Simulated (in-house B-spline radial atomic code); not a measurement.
Orbital energies and mean radii along the 61-electron series, configuration [Kr] 4d10 4f14 5s1. The effective charge is n√(-2ε), a non-relativistic measure. Computed with an all-electron radial atomic-structure program (B-spline basis): non-relativistic Hartree-Fock, average of the configuration, point nuclei.

For ions that NIST doesn't list, the configuration is carried over from the isoelectronic series.

This level leaves out relativity, spin-orbit splitting included, which matters for heavy ions.

```tsv
ion	Z	energy of 4p (Eh)	mean radius of 4p (bohr)	energy of 4f (Eh)	mean radius of 4f (bohr)	energy of 3d (Eh)	mean radius of 3d (bohr)	effective charge of 4p
Hs47+	108	-125.69	0.28736	-96.93	0.25446	-278.93	0.11604	63.42
Mt48+	109	?	?	?	?	?	?	?
Ds49+	110	-133.94	0.28034	-104.32	0.24712	-294.82	0.11356	65.467
Rg50+	111	-138.15	0.27696	-108.11	0.24362	-302.93	0.11236	66.49
Cn51+	112	-142.44	0.27366	-111.96	0.24021	-311.16	0.11118	67.512
Fl53+	114	?	?	?	?	?	?	?
Mc54+	115	-155.66	0.26421	-123.9	0.23058	-336.5	0.10779	70.576
Lv55+	116	?	?	?	?	?	?	?
Ts56+	117	-164.78	0.25827	-132.18	0.22459	-353.96	0.10564	72.616
Og57+	118	-169.44	0.25539	-136.41	0.22171	-362.86	0.10459	73.635
```

Problem. Fill in the row of Mt48+.

Solution. energy of 4p (Eh): -129.78; mean radius of 4p (bohr): 0.28381; energy of 4f (Eh): -100.59; mean radius of 4f (bohr): 0.25073; energy of 3d (Eh): -286.82; mean radius of 3d (bohr): 0.11479; effective charge of 4p: 64.444.

Problem. Fill in the row of Fl53+.

Solution. energy of 4p (Eh): -151.19; mean radius of 4p (bohr): 0.26729; energy of 4f (Eh): -119.86; mean radius of 4f (bohr): 0.2337; energy of 3d (Eh): -327.94; mean radius of 3d (bohr): 0.1089; effective charge of 4p: 69.555.

Problem. Fill in the row of Lv55+.

Solution. energy of 4p (Eh): -160.19; mean radius of 4p (bohr): 0.26121; energy of 4f (Eh): -128.01; mean radius of 4f (bohr): 0.22754; energy of 3d (Eh): -345.18; mean radius of 3d (bohr): 0.1067; effective charge of 4p: 71.596.

Problem. How does the screening of 4p change?

Solution. Z less the effective charge goes from 44.58 at Z = 108 to 44.36 at Z = 118.

Run times: 10 timed runs behind this took 0.06 to 0.21 s of wall time each (median 0.1 s), on one thread (processor not recorded).
